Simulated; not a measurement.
The numbers below are computed, except where a source is named.
Mn III, 23 electrons, occupied as [Ar] 3d5.

Code: a radial shooting solver on a logarithmic mesh with Libxc functionals. Model: scalar-relativistic Kohn-Sham, LDA (Slater exchange, Perdew-Wang correlation), spin-unpolarised, spherical densities, point nucleus.

Energy parts (eV):
| part | energy |
|---|---|
| total | -31435.701 |
| kinetic | 31768.009 |
| electron-nucleus | -74697.376 |
| Hartree | 12836.127 |
| exchange-correlation | -1342.460 |

Orbitals (lengths in bohr, moments of r in powers of bohr):
1s: occ. 2; eigenvalue (eV) -6432.735; <r^4> 0.00006440
2s: occ. 2; eigenvalue (eV) -759.8717; <r^4> 0.01502
2p: occ. 6; eigenvalue (eV) -647.4743; <r^4> 0.01157
3s: occ. 2; eigenvalue (eV) -103.3126; <r^4> 1.154
3p: occ. 6; eigenvalue (eV) -72.4038; <r^4> 1.643
3d: occ. 5; eigenvalue (eV) -24.6217; <r^4> 7.046

The highest occupied level is 3d at -24.622 eV. Summed over all electrons, <r^2> = 16.63 bohr^2, which gives a Langevin (diamagnetic) susceptibility term of -13.2 x 10^-6 cm^3/mol. For comparison, the ionisation energy in NIST's Atomic Spectra Database is 33.67 eV (measured). In exact Kohn-Sham theory the highest level is minus the ionisation energy, but local and semilocal functionals leave it too shallow, through self-interaction and a potential that decays too fast; potentials with the right tail come closer.

Beside tabulated values, note that spin-unpolarised runs miss the spin-polarisation part of the exchange energy of open shells.

The calculation behind this took 0.08 s on one thread of Intel Xeon Platinum 8488C. The host was shared with other jobs.
